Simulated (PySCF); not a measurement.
Au$_{2}$, charge +2, singlet, geometry from GFN2-xTB of the parent state (such geometries of metal compounds can be far from the true shape) (a state made from the parent by changing its charge) (core potentials on Au); M062X/def2-SVP run with PySCF.

PySCF was given this input:
```python
from pyscf import gto, scf, dft

mol = gto.Mole()
mol.atom = '''
    Au   -0.00000000   -0.00000000   -1.24843889
    Au    0.00000000    0.00000000    1.24843889
'''
mol.basis = 'def2-svp'
mol.ecp = {'Au': 'def2-svp'}
mol.charge = 2
mol.verbose = 4
mol.build()

mf = dft.RKS(mol)
mf.xc = 'm062x'
mf.kernel()
```

Output, abridged:

```
PySCF version 2.14.0

[INPUT] verbose = 4
[INPUT] num. atoms = 2
[INPUT] num. electrons = 36
[INPUT] charge = 2
[INPUT] spin (= nelec alpha-beta = 2S) = 0
[INPUT] symmetry False subgroup None
[INPUT] Mole.unit = angstrom
[INPUT] Symbol           X                Y                Z      unit          X                Y                Z       unit  Magmom
[INPUT]  1 Au     0.000000000000   0.000000000000  -1.248438890000 AA    0.000000000000   0.000000000000  -2.359207585356 Bohr   0.0
[INPUT]  2 Au     0.000000000000   0.000000000000   1.248438890000 AA    0.000000000000   0.000000000000   2.359207585356 Bohr   0.0

nuclear repulsion = 76.5087401042593
number of shells = 24
number of NR pGTOs = 114
number of NR cGTOs = 64
basis = def2-svp
ecp = {'Au': 'def2-svp'}

******** <class 'pyscf.dft.rks.RKS'> ********
method = RKS
initial guess = minao
damping factor = 0
level_shift factor = 0
DIIS = <class 'pyscf.scf.diis.CDIIS'>
diis_start_cycle = 1
diis_space = 8
diis_damp = 0
SCF conv_tol = 1e-09
SCF conv_tol_grad = None
SCF max_cycles = 50
direct_scf = True
direct_scf_tol = 1e-13
XC library pyscf.dft.libxc version 7.1.2
    S. Lehtola, C. Steigemann, M. J. T. Oliveira, and M. A. L. Marques,  SoftwareX 7, 1–5 (2018)
XC functionals = m062x
    Y. Zhao and D. G. Truhlar,  Theor. Chem. Acc. 120, 215 (2008)
    Y. Zhao and D. G. Truhlar,  Theor. Chem. Acc. 120, 215 (2008)
radial grids:
    Treutler-Ahlrichs [JCP 102, 346 (1995); DOI:10.1063/1.469408] (M4) radial grids

becke partition: Becke, JCP 88, 2547 (1988); DOI:10.1063/1.454033
pruning grids: <function nwchem_prune>
grids dens level: 3
symmetrized grids: False
atomic radii adjust function: <function treutler_atomic_radii_adjust>
small_rho_cutoff = 0
Set gradient conv threshold to 3.16228e-05
Initial guess from minao.
tot grids = 48616
init E= -247.198608619998
  HOMO = -1.52268885299783  LUMO = -1.16964229500744  gap/eV = 9.60689
cycle= 1 E= -269.742714728511  delta_E= -22.5  |g|= 1.59  |ddm|= 14.3
  HOMO = -0.575130619167404  LUMO = -0.515922451203574  gap/eV = 1.61114
cycle= 2 E= -269.924076071618  delta_E= -0.181  |g|= 1.48  |ddm|= 3.02
  HOMO = -0.836958029194813  LUMO = -0.637755451390653  gap/eV = 5.42058
cycle= 3 E= -270.342603918154  delta_E= -0.419  |g|= 0.0324  |ddm|= 1.31
  HOMO = -0.833361306414411  LUMO = -0.62975466954078  gap/eV = 5.54042
cycle= 4 E= -270.342808530488  delta_E= -0.000205  |g|= 0.0158  |ddm|= 0.11
  HOMO = -0.833702042119167  LUMO = -0.630676413838819  gap/eV = 5.52461
cycle= 5 E= -270.342845361044  delta_E= -3.68e-05  |g|= 0.00372  |ddm|= 0.0141
  HOMO = -0.834145907247901  LUMO = -0.630827453493692  gap/eV = 5.53258
cycle= 6 E= -270.342848056301  delta_E= -2.7e-06  |g|= 0.000324  |ddm|= 0.005
  HOMO = -0.83407430025323  LUMO = -0.630788466825964  gap/eV = 5.53169
cycle= 7 E= -270.342848215063  delta_E= -1.59e-07  |g|= 9.77e-05  |ddm|= 0.00157
  HOMO = -0.834044159198903  LUMO = -0.630781842111513  gap/eV = 5.53105
cycle= 8 E= -270.342848235895  delta_E= -2.08e-08  |g|= 1.32e-05  |ddm|= 0.000776
  HOMO = -0.834043747805098  LUMO = -0.630782588364378  gap/eV = 5.53102
cycle= 9 E= -270.342848236077  delta_E= -1.82e-10  |g|= 1.21e-06  |ddm|= 7.67e-05
  HOMO = -0.834043785060457  LUMO = -0.630782653275536  gap/eV = 5.53102
Extra cycle  E= -270.342848236079  delta_E= -1.42e-12  |g|= 4.64e-07  |ddm|= 4.86e-06
converged SCF energy = -270.342848236079
```
